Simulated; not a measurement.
All-electron atom: Hs3+ in [Rn] 5f14 6d4 7s1.

Calculated with a radial shooting solver on a logarithmic mesh with Libxc functionals: Dirac Kohn-Sham, PBE, spin-unpolarised, spherical densities, finite nucleus; open shells fill j = l - 1/2 first; Fermi nuclear charge, rms radius 5.97 fm (estimated from 0.836 A^(1/3) + 0.57 fm).

Energy parts (hartree):
part                        energy
total                  -42859.3321
kinetic                 58843.2428
electron-nucleus      -116416.5094
Hartree                 15365.7192
exchange-correlation     -651.7848

Orbitals (lengths in bohr, moments of r in powers of bohr; r(90%) holds 90 % of the orbital's charge):
1s1/2: occ. 2; eigenvalue (hartree) -6376.145; r(90%) 0.0199; small-component weight 1.88e-01
2s1/2: occ. 2; eigenvalue (hartree) -1273.471; r(90%) 0.0695; small-component weight 4.59e-02
2p1/2: occ. 2; eigenvalue (hartree) -1238.603; r(90%) 0.0589; small-component weight 4.64e-02
2p3/2: occ. 4; eigenvalue (hartree) -914.0358; r(90%) 0.0759; small-component weight 3.59e-02
3s1/2: occ. 2; eigenvalue (hartree) -338.2361; r(90%) 0.169; small-component weight 1.61e-02
3p1/2: occ. 2; eigenvalue (hartree) -321.3782; r(90%) 0.161; small-component weight 1.61e-02
3p3/2: occ. 4; eigenvalue (hartree) -243.5727; r(90%) 0.193; small-component weight 1.30e-02
3d3/2: occ. 4; eigenvalue (hartree) -217.1195; r(90%) 0.171; small-component weight 1.29e-02
3d5/2: occ. 6; eigenvalue (hartree) -203.2181; r(90%) 0.179; small-component weight 1.22e-02
4s1/2: occ. 2; eigenvalue (hartree) -95.15693; r(90%) 0.351; small-component weight 6.19e-03
4p1/2: occ. 2; eigenvalue (hartree) -87.01861; r(90%) 0.349; small-component weight 6.11e-03
4p3/2: occ. 4; eigenvalue (hartree) -65.18710; r(90%) 0.407; small-component weight 4.91e-03
4d3/2: occ. 4; eigenvalue (hartree) -52.46939; r(90%) 0.405; small-component weight 4.69e-03
4d5/2: occ. 6; eigenvalue (hartree) -48.80858; r(90%) 0.420; small-component weight 4.43e-03
4f5/2: occ. 6; eigenvalue (hartree) -32.08001; r(90%) 0.405; small-component weight 4.08e-03
4f7/2: occ. 8; eigenvalue (hartree) -31.02020; r(90%) 0.412; small-component weight 3.97e-03
5s1/2: occ. 2; eigenvalue (hartree) -24.40321; r(90%) 0.688; small-component weight 2.28e-03
5p1/2: occ. 2; eigenvalue (hartree) -20.85220; r(90%) 0.707; small-component weight 2.17e-03
5p3/2: occ. 4; eigenvalue (hartree) -14.80458; r(90%) 0.826; small-component weight 1.69e-03
5d3/2: occ. 4; eigenvalue (hartree) -9.62336; r(90%) 0.899; small-component weight 1.46e-03
5d5/2: occ. 6; eigenvalue (hartree) -8.75040; r(90%) 0.938; small-component weight 1.36e-03
6s1/2: occ. 2; eigenvalue (hartree) -4.94173; r(90%) 1.45; small-component weight 6.24e-04
6p1/2: occ. 2; eigenvalue (hartree) -3.74523; r(90%) 1.58; small-component weight 5.34e-04
5f5/2: occ. 6; eigenvalue (hartree) -2.77772; r(90%) 1.21; small-component weight 9.13e-04
5f7/2: occ. 8; eigenvalue (hartree) -2.61246; r(90%) 1.24; small-component weight 8.74e-04
6p3/2: occ. 4; eigenvalue (hartree) -2.61227; r(90%) 1.93; small-component weight 3.63e-04
6d3/2: occ. 4; eigenvalue (hartree) -1.28203; r(90%) 2.61; small-component weight 2.04e-04
7s1/2: occ. 1; eigenvalue (hartree) -1.21243; r(90%) 3.39; small-component weight 1.19e-04
6d5/2: occ. 0; eigenvalue (hartree) -1.19160; r(90%) 2.76; small-component weight 1.82e-04

The highest occupied level is 7s1/2 at -32.992 eV. Summed over all electrons, <r^2> = 54.65 bohr^2, which gives a Langevin (diamagnetic) susceptibility term of -43.3 x 10^-6 cm^3/mol. The density falls to 0.001 e/bohr^3 at r = 3.76 bohr.

Run time: the run behind this took 0.21 s of wall time on one thread (processor not recorded).
